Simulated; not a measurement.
Species: SiO2, charge 1, doublet. SiO2+ (parent SMILES O=[Si]=O, doublet).
B3LYP-D3(BJ)/def2-TZVP minimum from the program:
```xyz
3

O      0.0000     0.0000    -1.5458
Si     0.0000     0.0000     0.0000
O      0.0000     0.0000     1.5458
```
Charge +1, spin multiplicity 2.

Total energies in aug-cc-pV(D+d)Z, 15 correlated electrons, 7 frozen orbitals. UHF or UKS for unpaired electrons; spin-orbit terms are left out. Correlated methods leave the cores frozen. No relativity. The UHF reference of O2Si+ (parent SMILES O=[Si]=O, doublet) is spin-contaminated (<S^2> up to 0.40 over the pure value in the sets run). The determinant of O2Si+ (parent SMILES O=[Si]=O, doublet) is a saddle point of the SCF energy; a lower one exists, which strains HF and MP2. The spin of O2Si+ (parent SMILES O=[Si]=O, doublet) was assumed, and the determinant was chosen by its coupled-cluster energy, not as the lowest SCF solution.

```csv
method,program,energy (Eh),minus CCSDT(Q) (mEh)
HF,unnamed code,-438.25288,483.28
MP2,unnamed code,-438.66562,70.54
CCSD,unnamed code,-438.70781,28.36
CCSD(T),unnamed code,-438.72863,7.54
CCSDT(Q),unnamed code,-438.73616,0.00
```

Rough core times of the program's runs on a shared machine: CCSD(T) 40 s, CCSDT(Q) 6 min.
